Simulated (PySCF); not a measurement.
H3AlClNO, singlet, at a GFN2-xTB geometry (such geometries of metal compounds can be far from the true shape). Base run: CASSCF(2,2)/6-31G* (PySCF).

Here is a job for PySCF.
```python
from pyscf import gto, scf, mcscf
import numpy

mol = gto.Mole()
mol.atom = '''
    Al   -0.34462066    0.02959556    0.15329159
    Cl    1.53689998   -0.19268690   -0.57272503
    O    -0.72119710   -0.63993757    1.60321727
    H    -1.01027824   -0.99652523    2.42869989
    N    -1.56324179    0.93534507   -0.76836440
    H    -2.51407286    1.08500444   -0.46967428
    H    -1.41061063    1.37454080   -1.66267814
'''
mol.basis = '6-31g*'
mol.verbose = 4
mol.build()

mf = scf.RHF(mol)
mf.kernel()
mc = mcscf.CASSCF(mf, 2, 2)
mc.fix_spin_(ss=0.0)
mc.kernel()
occ = numpy.linalg.eigvalsh(mc.fcisolver.make_rdm1(mc.ci, mc.ncas, mc.nelecas))[::-1]
ss = mc.fcisolver.spin_square(mc.ci, mc.ncas, mc.nelecas)[0]
print('natural occupations', occ.round(4), ' <S^2>', round(ss, 4))
```

Each row names what was changed in the base input (with any setting that the change needs).

```json
[
 {"change": "base", "ΔE vs base (kcal/mol)": "0.000", "natural occupations": "2.00 0.00", "<S^2> of the state": "0.00", "core-seconds (rough)": "7", "outcome": "converged"},
 {"change": "active space = 6 electrons, 6 orbitals", "ΔE vs base (kcal/mol)": "-42.67", "natural occupations": "1.98 1.98 1.98 0.02 0.02 0.02", "<S^2> of the state": "0.00", "core-seconds (rough)": "40", "outcome": "converged"},
 {"change": "active space = 4 electrons, 5 orbitals", "ΔE vs base (kcal/mol)": "-26.12", "natural occupations": "1.98 1.97 0.02 0.02 0.00", "<S^2> of the state": "0.00", "core-seconds (rough)": "20", "outcome": "converged"},
 {"change": "fix_spin_ = off", "ΔE vs base (kcal/mol)": "0.000", "natural occupations": "2.00 0.00", "<S^2> of the state": "0.00", "core-seconds (rough)": "7", "outcome": "converged"},
 {"change": "active space = 10 electrons, 9 orbitals", "ΔE vs base (kcal/mol)": "-", "natural occupations": "-", "<S^2> of the state": "-", "core-seconds (rough)": "-", "outcome": "not converged"},
 {"change": "orbitals = fixed (CASCI); correction = SC-NEVPT2", "ΔE vs base (kcal/mol)": "-331.6", "natural occupations": "2.00 0.00", "<S^2> of the state": "0.00", "core-seconds (rough)": "1", "outcome": "converged"},
 {"change": "orbitals = fixed (CASCI)", "ΔE vs base (kcal/mol)": "3.42", "natural occupations": "2.00 0.00", "<S^2> of the state": "0.00", "core-seconds (rough)": "2", "outcome": "converged"},
 {"change": "active space = 2 electrons, 4 orbitals", "ΔE vs base (kcal/mol)": "[?]", "natural occupations": "[?]", "<S^2> of the state": "0.00", "core-seconds (rough)": "20", "outcome": "converged"},
 {"change": "solver = newton", "ΔE vs base (kcal/mol)": "2.79", "natural occupations": "2.00 0.00", "<S^2> of the state": "0.00", "core-seconds (rough)": "7", "outcome": "converged"},
 {"change": "state_average = 2 states", "ΔE vs base (kcal/mol)": "[?]", "natural occupations": "-", "<S^2> of the state": "-", "core-seconds (rough)": "4", "outcome": "converged"},
 {"change": "active space = 2 electrons, 3 orbitals", "ΔE vs base (kcal/mol)": "[?]", "natural occupations": "[?]", "<S^2> of the state": "0.00", "core-seconds (rough)": "10", "outcome": "converged"}
]
```

Task: Some entries are withheld; supply them.

Result: 
- active space = 2 electrons, 4 orbitals, ΔE vs base (kcal/mol): -9.09
- active space = 2 electrons, 4 orbitals, natural occupations: 1.98 0.02 0.00 0.00
- state_average = 2 states, ΔE vs base (kcal/mol): 11.47
- active space = 2 electrons, 3 orbitals, ΔE vs base (kcal/mol): -7.37
- active space = 2 electrons, 3 orbitals, natural occupations: 1.98 0.02 0.00

Active orbitals are taken around the Fermi level unless the row says otherwise; CASSCF can end in different local minima, and two programs can end on different orbitals. State-averaged rows give the lowest state.
